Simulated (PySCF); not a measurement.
**Nuclear quadrupole coupling in RuCp(CO)2(SiMe3)**

Compound: RuCp(CO)2(SiMe3), C10H14O2RuSi (singlet state).
Cartesian coordinates in Å at the PBE0-D3(BJ)/def2-SVP level; atoms count from 1:
```
atom  x, y, z in Å
Ru1    0.6497    0.9363    0.4368
C2     0.3910    1.9990    2.4367
C3     1.4832    1.1062    2.5480
C4     0.9937   -0.2259    2.3376
C5    -0.4107   -0.1459    2.1188
C6    -0.7843    1.2264    2.1544
H7     0.4327    3.0815    2.5439
H8     2.5163    1.3807    2.7551
H9     1.5836   -1.1397    2.3815
H10   -1.0835   -0.9871    1.9639
H11   -1.7931    1.6171    2.0318
C12    2.1806    0.6222   -0.5482
O13    3.1479    0.4179   -1.1371
C14    0.0696    2.1875   -0.7926
O15   -0.3087    2.9745   -1.5423
Si16  -0.3791   -0.6596   -1.0602
C17    0.0781   -0.4270   -2.8807
C18    0.1312   -2.4225   -0.5925
C19   -2.2661   -0.5287   -0.9569
H20   -0.4299   -1.1878   -3.4962
H21    1.1619   -0.5295   -3.0461
H22   -0.2284    0.5639   -3.2512
H23    1.2207   -2.5500   -0.6917
H24   -0.1446   -2.6833    0.4408
H25   -0.3554   -3.1498   -1.2639
H26   -2.6456   -0.7000    0.0623
H27   -2.6018    0.4711   -1.2751
H28   -2.7392   -1.2705   -1.6221
```

Field gradients from the PBE0/pcSseg-1 (def2-TZVP on Ru) density (PySCF, non-relativistic but for the core potentials past Kr), principal values in atomic units, ordered |Vxx| ≤ |Vyy| ≤ |Vzz|:

| atom | Vxx | Vyy | Vzz |
| --- | --- | --- | --- |
| O13 | -0.0503 | -0.1613 | 0.2117 |
| O15 | -0.0496 | -0.1611 | 0.2107 |

Q: Find the asymmetry η = (Vxx − Vyy)/Vzz and the couplings χ = eQV/h (234.96 MHz × Q in barn × V in au), with Q(17O) = −0.0256 b.

A: 
```tsv
atom	environment	nucleus	η	χzz (MHz)	χxx (MHz)	χyy (MHz)
O13	oxygen bonded to C	17O	0.52	-1.273	0.303	0.971
O15	oxygen bonded to C	17O	0.53	-1.268	0.299	0.969
```

Q: What is Vzz at O15 in SI units (1 au = 9.71736 × 10²¹ V/m²)?

A: 0.2107 au = 2.048 × 10²¹ V/m².

Q: And the gradient at the other heavy atoms, for which no coupling is worked out here?

A: 
| atom | environment | Vzz (au) | η |
| --- | --- | --- | --- |
| C2 | carbon bonded to 2 C, Ru and H | 0.292 | 0.18 |
| C3 | carbon bonded to 2 C, Ru and H | 0.299 | 0.17 |
| C4 | carbon bonded to 2 C, Ru and H | 0.250 | 0.22 |
| C5 | carbon bonded to 2 C, Ru and H | 0.312 | 0.15 |
| C6 | carbon bonded to 2 C, Ru and H | 0.257 | 0.21 |
| C12 | carbon bonded to O and Ru | -0.692 | 0.16 |
| C14 | carbon bonded to O and Ru | -0.692 | 0.16 |
| Si16 | silicon bonded to 3 C and Ru | 0.229 | 0.11 |
| C17 | carbon bonded to Si and 3 H | -0.093 | 0.11 |
| C18 | carbon bonded to Si and 3 H | -0.101 | 0.11 |
| C19 | carbon bonded to Si and 3 H | -0.101 | 0.11 |

Were the hydrogens deuterons (Q(2H) = 0.00286 b), χzz would run from 199 kHz (H25, H28, H22, H21 and 2 more) to 211 kHz (H9, H11, H7, H10 and 1 more).

Geometry: PBE0-D3(BJ)/def2-SVP; no solvent, vibrations or thermal averaging. Atoms past krypton carry effective core potentials; spin–orbit coupling is left out. The small basis limits the accuracy of the gradients.

These values come from a run that also computed NMR shieldings. The run took 3.2 min wall, 7.1 min CPU (grids of density and orbitals included) on 2 threads of an Intel Xeon Platinum 8259CL at 2.50 GHz (shared host), and the process peaked at 2.8 GiB of memory.
